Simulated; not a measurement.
Reactions of CH4ClFGeO (`C[O][GeH]([F])[Cl]`).

Isolated molecules relaxed with PBE0-D4/def2-TZVP; ΔE leaves out vibrations. CCSD(T)/CBS is the MP2 limit (def2-TZVPP, def2-QZVPP) plus CCSD(T) − MP2 in def2-TZVPP, frozen cores. This one scheme is used for every species. def2 core potentials past Kr. For Ge, Sn outer-core shells are correlated without core-valence functions, which leaves a few kJ/mol of doubt a bond. Scalar relativity is left out up to krypton. Each species was taken in one conformer, which may not be the lowest.

```
                                                                                   reaction  CCSD(T)/CBS(def2) (kJ/mol)
`C[O][GeH]([F])[Cl]` + `C[O][GeH]([SH])[Cl]` → `C[O][GeH]([F])[O]C` + `[SH][GeH]([Cl])[Cl]`                          -1
`C[O][GeH]([F])[Cl]` + `[F][SnH]([F])[SiH3]` → `C[O][GeH]([F])[F]` + `[F][SnH]([SiH3])[Cl]`                         -35
                `C[O][GeH]([F])[Cl]` + `[AlH2][SiH3]` → `C[O][GeH]([F])[AlH2]` + `[SiH3]Cl`                           ?
        `C[O][GeH]([F])[Cl]` + `C=[N][AlH][NH2]` → `C=[N][GeH]([F])[Cl]` + `C[O][AlH][NH2]`                         -42
                      `C[O][GeH]([F])[Cl]` + `NC(=O)S` → `C[O][Ge]([F])([SH])[Cl]` + `NC=O`                         -81
```

Q: Fill in the missing values. (An estimate is asked.)

A: Computed: `C[O][GeH]([F])[Cl]` + `[AlH2][SiH3]` → `C[O][GeH]([F])[AlH2]` + `[SiH3]Cl`: -39.6 kJ/mol.

Largest T1 diagnostic: 0.016, for `NC=O`.

Wall times of runs on species here (5 to 13 atoms): PBE0-D4/def2-TZVPP single point (16 runs), 0.3 to 6.5 s each on 2 to 4 threads, plus one NVIDIA H100 GPU for 2 of the runs; PBE0-D4/def2-TZVP vibrational analysis (12 runs), 7 s to 3.4 min each on 2 to 4 threads, plus one NVIDIA H100 GPU for one of the runs. They ran on various AMD EPYC, Arm Neoverse and Intel Xeon processors (where recorded). Some hosts and some GPUs were shared with other jobs. The program was a development build.
